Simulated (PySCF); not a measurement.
PySCF was given this input:
```python
from pyscf import gto, scf, dft
from pyscf.prop import polarizability

mol = gto.Mole()
mol.atom = '''
    I    -0.00000000   -0.00000000   -1.33192123
    I     0.00000000    0.00000000    1.33192123
'''
mol.basis = 'def2-svpd'
mol.ecp = {'I': 'def2-svpd'}
mol.verbose = 4
mol.build()

mf = dft.RKS(mol)
mf.xc = 'pbe0'
mf.kernel()
alpha = mf.Polarizability().polarizability()[2, 2]
print('alpha_zz =', alpha)
```

Task: Predict the HOMO energy from PBE0/def2-SVPD, polarisability run with PySCF.

Result: -7.40 eV

Task: Estimate the polarisability along z that PBE0/def2-SVPD, polarisability returns for this input.

Result: 96.7 bohr³

Task: Give the total energy at the level PBE0/def2-SVPD, polarisability.

Result: -595.439531 Ha
